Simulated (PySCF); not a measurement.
All values below come from PBE-D3(BJ)/def2-TZVP // B3LYP-D3(BJ)/def2-SVP (PySCF 2.14.0). Isolated molecules, 0 K electronic values unless said otherwise. Excitations are Tamm–Dancoff values on a coarser integration grid. The basis has no diffuse functions, so Rydberg states are missing or too high.

Reference species (SMILES): `c1c2c(c(cc1[SiH3])C)scc2` (neutral, multiplicity 1).

```yaml
HOMO: -5.49 eV
S1–T1 gap (TDA): 0.95 eV
```

Changed species: `Cc1ccc([SiH3])c2ccsc12`.

Question: Give the shifts of the HOMO and S1–T1 gap (TDA).

Answer: the HOMO hardly moves; the S1–T1 gap (TDA) rises by 0.07 eV, to 1.02 eV.
